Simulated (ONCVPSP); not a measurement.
## radium: variants of one ONCV potential

Base potential:

Ra (Z = 88), optimised norm-conserving Vanderbilt (ONCV), made with ONCVPSP 4.0.1 (PBEsol, scalar-relativistic). Core [Xe] 4f14 5d10, reference 6s2 6p6 7s1.75 7p0.25. Waves: 6s+7s: rc 2.85 bohr, ncon 5, nbas 8, qcut 3.7 1/bohr, 3 projectors, debl 3.7 Ha; 6p+7p: rc 3.05 bohr, ncon 3, nbas 6, qcut 5.4 1/bohr, 3 projectors, debl 3 Ha; d scattering state at 0.34 Ha: rc 2.30 bohr, ncon 4, nbas 8, qcut 3.7 1/bohr, 3 projectors, debl 2.3 Ha; f scattering state at 0.19 Ha: rc 2.55 bohr, ncon 4, nbas 7, qcut 4.2 1/bohr, 2 projectors, debl 3.1 Ha. Local part: polynomial inside 2.10 bohr (lpopt 5, dvloc0 2 Ha). Core correction: Teter function, fcfact 1.75, rcfact 1.4.

In the d channel the program set the typed energies aside and used 0.050, 2.350, 4.650 Ha.

All-electron outer shells of the reference configuration (PBEsol, scalar-relativistic, ld1.x):

| shell | level (eV) | outermost node (bohr) | outermost maximum (bohr) |
| --- | --- | --- | --- |
| 5d | -69.55 | 0.46 | 0.88 |
| 6s | -35.39 | 0.86 | 1.51 |
| 6p | -16.96 | 0.98 | 1.84 |
| 7s | -3.51 | 2.00 | 4.05 |
| 7p | -1.16 | 2.56 | 5.67 |

Cutoffs, loose and tight: the cutoffs (Ha) at which the residual kinetic energy of the hardest occupied pseudo-wave falls to 1 and 0.1 mHa per electron. They do not see the model core or the augmentation charge, which bear on the density cutoff. Test errors are all-electron minus pseudo excitation energies from the reference, over the configurations 6s2 6p6 7s2 7p0; 6s2 6p6 7s1 7p0; 6s2 6p6 7s0 7p0; 6s2 6p6 7s1.5 7p0. A dash means not determined; rows that change the core or the reference have their own tests.

For the base: The cutoffs count occupied waves only; projector 3 of the d channel, the hardest unoccupied one, needs 67 Ha at the loose tolerance.

A true bound ghost makes a file unfit for plane-wave use even where its test errors are small: the radial tests pick states by their node count and pass the ghost by.

```tsv
change	outcome	cutoff, loose	cutoff, tight	bound ghosts	GHOST(+) flags above zero	largest test error (meV)
base	generated, projector energies reset by the program	6.4 Ha	16 Ha	d	s, d	-4.7
reference 6s2 6p6 7s1; wave 6p+7p: rc 3.05 bohr, ncon 3, nbas 6, qcut 5.4 1/bohr, 3 projectors, debl 3 Ha becomes 6p: rc 3.05 bohr, ncon 3, nbas 6, qcut 5.4 1/bohr, 3 projectors, debl 3 Ha	generated, projector energies reset by the program	6.4 Ha	16 Ha	f	s, d	+2.9
d: qcut 2.5	generated, projector energies reset by the program	6.4 Ha	16 Ha	d	s, d	-4.7
local potential polynomial inside 2.10 bohr (lpopt 5, dvloc0 5 Ha)	generated, projector energies reset by the program	6.4 Ha	16 Ha	d	d	-4.7
f: ncon 5, nbas 8	generated, projector energies reset by the program	6.4 Ha	16 Ha	d	s, d	-4.7
d: qcut 2.1	generated, projector energies reset by the program	6.4 Ha	16 Ha	d	s, d	-4.7
core correction none	generated, projector energies reset by the program	6.4 Ha	16 Ha	d	s, d	-3.3
```

Task: What comes out with this change to the base: p: rc 2.14?

Result: outcome: generated, projector energies reset by the program; cutoff, loose: 10 Ha; cutoff, tight: 16 Ha; bound ghosts: d; GHOST(+) flags above zero: s, d; largest test error (meV): -5.8.

Run times: 8 timed runs behind this took 9.2 to 11 s of wall time each (median 10 s), on one thread (processor not recorded).
